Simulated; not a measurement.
Sc+, 20 electrons, occupied as [Ar] 3d1 4s1 (the NIST ground configuration). All-electron calculation, scalar-relativistic Kohn-Sham, PBE, spin-polarised, spherical densities, finite nucleus; open shells are filled with parallel spins first; Fermi nuclear charge, rms radius 3.5459 fm. Program: a radial shooting solver on a logarithmic mesh with Libxc functionals.

Unscreened Slater integrals over Kohn-Sham orbitals (eV). They are taken over the spin-up orbitals.

| integral | value |
|---|---|
| F0(4s,4s) | 7.3832 |
| F0(4s,3d) | 8.9510 |
| G2(4s,3d) | 1.7240 |
| F0(4s,3p) | 9.4113 |
| G1(4s,3p) | 0.65095 |
| F0(4s,3s) | 9.4831 |
| G0(4s,3s) | 0.44651 |
| F0(3d,3d) | 14.887 |
| F2(3d,3d) | 6.6738 |
| F4(3d,3d) | 4.1118 |
| F0(3d,3p) | 17.367 |
| F2(3d,3p) | 7.9100 |
| G1(3d,3p) | 9.8404 |
| G3(3d,3p) | 5.8536 |
| F0(3d,3s) | 17.903 |
| G2(3d,3s) | 7.2982 |
| F0(3p,3p) | 21.055 |
| F2(3p,3p) | 10.556 |
| F0(3p,3s) | 21.877 |
| G1(3p,3s) | 14.524 |
| F0(3s,3s) | 22.802 |

Derived for the open shells (J is the average intra-shell exchange parameter used in DFT+U). 3d: Racah B = F2/49 - 5 F4/441 = 0.08958 eV, C = 35 F4/441 = 0.3263 eV, C/B = 3.64, F4/F2 = 0.616, J = (F2 + F4)/14 = 0.7704 eV.

The calculation behind this took 0.27 s (wall time) on one thread (processor not recorded).
